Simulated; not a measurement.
Values are calculated unless marked as measured or tabulated.
Species: S. Configuration: [Ne] 3s2 3p4.

Code: a radial shooting solver on a logarithmic mesh with Libxc functionals. Model: scalar-relativistic Kohn-Sham, SCAN, spin-polarised, spherical densities, finite nucleus; open shells are filled with parallel spins first; meta-GGA in the generalised Kohn-Sham scheme; Fermi nuclear charge, rms radius 3.2611 fm.

Energy parts (eV):
| part | energy |
|---|---|
| total | -10864.893 |
| kinetic | 10906.895 |
| electron-nucleus | -25901.726 |
| Hartree | 4829.929 |
| exchange-correlation | -699.991 |

Orbitals (lengths in bohr, moments of r in powers of bohr; <r^-3> diverges for s and p1/2):
orbital  occ.  eigenvalue (eV)   <1/r>  <r^-3>      <r^4>
1s up       1        -2419.376   15.66       -  0.0004143
1s down     1        -2418.991   15.66       -  0.0004140
2s up       1        -216.5589   3.081       -     0.1333
2s down     1        -216.3415   3.077       -     0.1327
2p up       3        -159.3809   2.963   81.67     0.1289
2p down     3        -158.9506   2.960   81.50     0.1279
3s up       1         -19.0267  0.8053       -      18.92
3s down     1         -16.5278  0.7970       -      20.55
3p up       3          -8.1357  0.6677   5.480      45.12
3p down     1          -5.8725  0.6454   5.145      59.92

The highest occupied level is 3p down at -5.873 eV. The electron density at the nucleus is 2950 e/bohr^3 (large components only). The density falls to 0.001 e/bohr^3 at r = 4.05 bohr. Summed over all electrons, <r^2> = 28.98 bohr^2, which gives a Langevin (diamagnetic) susceptibility term of -23 x 10^-6 cm^3/mol. Spin moment in Bohr magnetons: 2.

Timing: the calculation behind this needed 0.28 s (wall time) on one thread (processor not recorded).
